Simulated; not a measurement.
The gradient vanishes at this geometry of F2H2Si2 (point group C2v).

```xyz
6

F     -1.9308     0.9523     0.8112
Si     1.1384     0.0369    -0.0293
F     -1.9042    -1.0765    -0.7127
Si    -0.9764    -0.0316     0.0250
H      1.8229     1.0942     0.7301
H      1.8500    -0.9753    -0.8243
```
Charge 0, spin multiplicity 1.

Question: Is this stationary point a minimum or a saddle point for PBE0/def2-TZVP, restricted? Give the evidence from the Hessian.

Answer: First-order saddle, 376i cm⁻¹. Vibrational wavenumbers (cm⁻¹): 376i, 163, 297, 315, 360, 483 (the lowest ones). The lowest imaginary mode moves mainly H6, H5. Stepping along it and relaxing lowers the energy by 0.406 eV: the bonds are kept (that point against this one: Si–Si 2.24 against 2.12 Å; sorted bond angles differing by up to 28°; F–Si–Si–H torsions 53/154° against 0/180°), and the point group is then Cs (minimum).
